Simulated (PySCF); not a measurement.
# Löwdin shares of the frontier orbitals

C6H4ClF.
Atom-mapped SMILES: `[CH2:1]=[C:2]1[CH:3]=[C:4]([Cl:5])/[C:6]1=[CH:7]\[F:8]` (hydrogens: H9, H10 on C1; H11 on C3; H12 on C7)

Method used: TDDFT PBE0/def2-SVPD, vertical, gas phase, core orbitals frozen in the response in PySCF. Geometry: GFN2-xTB; no solvent, vibrations or thermal averaging.

Frontier orbitals with the atoms that hold most of them (Löwdin shares over 4%, at most four atoms; ? is withheld):

| orbital | ε (eV) | atoms |
| --- | --- | --- |
| HOMO-3 | -9.96 | Cl5 55%, C2 12%, C4 11%, C6 7% |
| HOMO-2 | -9.20 | Cl5 69%, C4 11%, C6 8%, C3 4% |
| HOMO-1 | -7.45 | ? |
| HOMO | ? | C3 21%, C4 17%, C1 13%, Cl5 12% |
| LUMO | -1.39 | ? |
| LUMO+1 | -0.55 | C1 19%, C2 19%, C7 17%, C6 14% |
| LUMO+2 | 0.63 | Cl5 32%, C4 12%, C1 12%, C7 9% |

(1) Which atoms hold the LUMO, and with what shares?

(2) Which atoms hold the HOMO-1, and with what shares?

(3) What is the HOMO energy, and the HOMO–LUMO gap?

## Answers

(1) C3 (bonded to 2 C and H) 26%; C4 (bonded to 2 C and Cl) 26%; C7 (bonded to C, F and H) 9%; Cl5 (bonded to C) 9%. By element: carbon 61% or more, chlorine 9%.

(2) C6 (bonded to 3 C) 21%; C1 (bonded to C and 2 H) 19%; C7 (bonded to C, F and H) 19%; C2 (bonded to 3 C) 17%.

(3) ε(HOMO) = -6.90 eV; the gap is 5.52 eV (0.2028 hartree).

Problem. The HOMO–LUMO gap is 5.52 eV. Where does the response calculation put the lowest singlet, and from which orbitals?

Solution. S1 is at 4.79 eV (f = 0.119), 0.73 eV below the gap, made of HOMO→LUMO (89%), HOMO-1→LUMO+1 (9%). 

Problem. Give energy, strength and leading configuration of S1, S4 and S5, and follow the Löwdin shares of the leading atoms from the occupied to the empty orbital.

Solution. 
- S1 (4.79 eV, f 0.119), HOMO→LUMO (89%): C3 21% → 26%, C4 17% → 26%
- S4 (6.31 eV, f 0.0002), HOMO-2→LUMO (96%): Cl5 69% → 9%, C4 11% → 26%, C3 4% → 26%
- S5 (6.34 eV, f 0.525), HOMO-1→LUMO+1 (88%): C6 21% → 14%, C1 19% → 19%, C2 17% → 19%

The run took 48 s wall on one thread, Arm Neoverse N1, on a shared host.
